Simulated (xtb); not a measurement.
xtb input (GFN2-xTB):

```bash
xtb mol.xyz --gfn 2 --ohess tight --chrg 1 --uhf 1
```
mol.xyz:
```
3

Mg     0.08765668    -0.00515799    -0.01276633
Br    -0.23298653     1.82114187    -1.47880938
Br     0.17283313    -1.79486433     1.48476655
```

Output:

```
           -------------------------------------------------
          |                Calculation Setup                |
           -------------------------------------------------

           -------------------------------------------------
          |                 G F N 2 - x T B                 |
           -------------------------------------------------

        Reference                      10.1021/acs.jctc.8b01176
      * Hamiltonian:
        H0-scaling (s, p, d)           1.850000    2.230000    2.230000
        zeta-weighting                 0.500000
      * Dispersion:
        s8                             2.700000
        a1                             0.520000
        a2                             5.000000
        s9                             5.000000
      * Repulsion:
        kExp                           1.500000    1.000000
        rExp                           1.000000
      * Coulomb:
        alpha                          2.000000
        third order                    shell-resolved
        anisotropic                    true
        a3                             3.000000
        a5                             4.000000
        cn-shift                       1.200000
        cn-exp                         4.000000
        max-rad                        5.000000

          ...................................................
          :                      SETUP                      :
          :.................................................:
          :  # basis functions                  30          :
          :  # atomic orbitals                  27          :
          :  # shells                            9          :
          :  # electrons                        15          :
          :  max. iterations                   250          :
          :  Hamiltonian                  GFN2-xTB          :
          :  restarted?                      false          :
          :  GBSA solvation                  false          :
          :  PC potential                    false          :
          :  electronic temp.          300.0000000     K    :
          :  accuracy                    1.0000000          :
          :  -> integral cutoff          0.2500000E+02      :
          :  -> integral neglect         0.1000000E-07      :
          :  -> SCF convergence          0.1000000E-05 Eh   :
          :  -> wf. convergence          0.1000000E-03 e    :
          :  Broyden damping             0.4000000          :
          :  net charge                          1          :
          :  unpaired electrons                  1          :
          ...................................................

 iter      E             dE          RMSdq      gap      omega  full diag
   1     -6.5263234 -0.652632E+01  0.244E+01    1.48       0.0  T
   2     -7.2726659 -0.746342E+00  0.283E+01   11.60       1.0  T
   3     -7.8184602 -0.545794E+00  0.106E+01    6.22       1.0  T
   4     -8.1676075 -0.349147E+00  0.103E+01    4.93       1.0  T
   5     -8.1566428  0.109646E-01  0.115E+01    4.29       1.0  T
   6     -8.1153364  0.413064E-01  0.102E+01    4.49       1.0  T
[...]
   full:        0.959      -0.040      -0.209       2.496
molecular quadrupole (traceless):
                xx          xy          yy          xz          yz          zz
 q only:       -3.018      -0.874       2.612       0.444      -5.526       0.407
  q+dip:        0.343      -0.231       0.009      -0.225      -1.056      -0.352
   full:        1.462       0.181      -1.033      -0.348       1.397      -0.429

           -------------------------------------------------
          |                Geometry Summary                 |
           -------------------------------------------------

      molecular mass/u    :      184.1121072
   center of mass at/Å    :       -0.1504009       0.0160493       0.0324822
  moments of inertia/u·Å² :        0.1392426E+02   0.8181852E+03   0.8321094E+03
rotational constants/cm⁻¹ :        0.1210667E+01   0.2060369E-01   0.2025891E-01

 * 2 selected distances

     #   Z          #   Z                                           value/Å
     1  12 Mg       2  35 Br                                      2.4041338 (max)
     1  12 Mg       3  35 Br                                      2.4041335 (min)

 * 1 distinct bonds (by element types)

   Z      Z             #   av. dist./Å        max./Å        min./Å
  12 Mg  35 Br          2     2.4041337     2.4041338     2.4041335

           -------------------------------------------------
          |               Frequency Printout                |
           -------------------------------------------------
 projected vibrational frequencies (cm⁻¹)
eigval :       -0.00    -0.00     0.00     0.00     0.00     0.00
eigval :       30.02   195.77   309.96
 reduced masses (amu)
   1: 72.38   2: 77.03   3: 74.34   4: 38.78   5: 67.56   6: 78.25   7: 57.60   8: 53.95
   9: 32.45
 IR intensities (km·mol⁻¹)
   1:  5.21   2:  1.87   3:  3.97   4: 27.25   5:  8.51   6:  1.23   7: 16.31   8: 12.84
   9: 26.30
 Raman intensities (Ä⁴*amu⁻¹)
   1:  0.00   2:  0.00   3:  0.00   4:  0.00   5:  0.00   6:  0.00   7:  0.00   8:  0.00
   9:  0.00
 output can be read by thermo (or use thermo option).
 writing <g98.out> molden fake output.
 recommended (thermochemical) frequency scaling factor: 1.0
           -------------------------------------------------
          |             Thermodynamic Functions             |
           -------------------------------------------------

c2v symmetry found (for desy threshold:  0.10E+00) used in thermo

          ...................................................
          :                      SETUP                      :
          :.................................................:
          :  # frequencies                           3      :
          :  # imaginary freq.                       0      :
          :  linear?                             false      :
          :  only rotor calc.                    false      :
          :  symmetry                              c2v      :
          :  rotational number                       2      :
          :  scaling factor                  1.0000000      :
          :  rotor cutoff                   50.0000000 cm⁻¹ :
          :  imag. cutoff                  -20.0000000 cm⁻¹ :
          :.................................................:

    mode    ω/cm⁻¹     T·S(HO)/kcal·mol⁻¹    T·S(FR)/kcal·mol⁻¹   T·S(vib)
   ------------------------------------------------------------------------
Note: The following floating-point exceptions are signalling: IEEE_UNDERFLOW_FLAG IEEE_DENORMAL
normal termination of xtb
       1     30.02    -1.73767 ( 11.50%)    -1.20739 ( 88.50%)    -1.26837
       2    195.77    -0.64772 ( 99.58%)    -0.65215 (  0.42%)    -0.64774
   ------------------------------------------------------------------------

   temp. (K)  partition function   enthalpy   heat capacity  entropy
                                   cal/mol     cal/K/mol   cal/K/mol   J/K/mol
 298.15  VIB   15.6                 1162.606      4.604      7.790
         ROT  0.118E+06              888.752      2.981     26.182
         INT  0.184E+07             2051.358      7.585     33.972
         TR   0.242E+28             1481.254      4.968     41.519
         TOT                        3532.6119    12.5531    75.4905   315.8522

       T/K    H(0)-H(T)+PV         H(T)/Eh          T*S/Eh         G(T)/Eh
   ------------------------------------------------------------------------
    298.15    0.562958E-02    0.685011E-02    0.358680E-01   -0.290179E-01
   ------------------------------------------------------------------------

         :::::::::::::::::::::::::::::::::::::::::::::::::::::
         ::                  THERMODYNAMIC                  ::
         :::::::::::::::::::::::::::::::::::::::::::::::::::::
         :: total free energy          -8.318816758748 Eh   ::
         ::.................................................::
         :: total energy               -8.289798905214 Eh   ::
         :: zero point energy           0.001220535086 Eh   ::
         :: G(RRHO) w/o ZPVE           -0.030238388620 Eh   ::
         :: G(RRHO) contrib.           -0.029017853534 Eh   ::
         :::::::::::::::::::::::::::::::::::::::::::::::::::::

optimized geometry written to: xtbopt.xyz

           -------------------------------------------------
          | TOTAL ENERGY               -8.289798905214 Eh   |
          | TOTAL ENTHALPY             -8.282948794665 Eh   |
          | TOTAL FREE ENERGY          -8.318816758748 Eh   |
          | GRADIENT NORM               0.000015580220 Eh/α |
          | HOMO-LUMO GAP               3.229170291255 eV   |
           -------------------------------------------------

------------------------------------------------------------------------
------------------------------------------------------------------------
 total:
 SCF:
 ANC optimizer:
 analytical hessian:
```
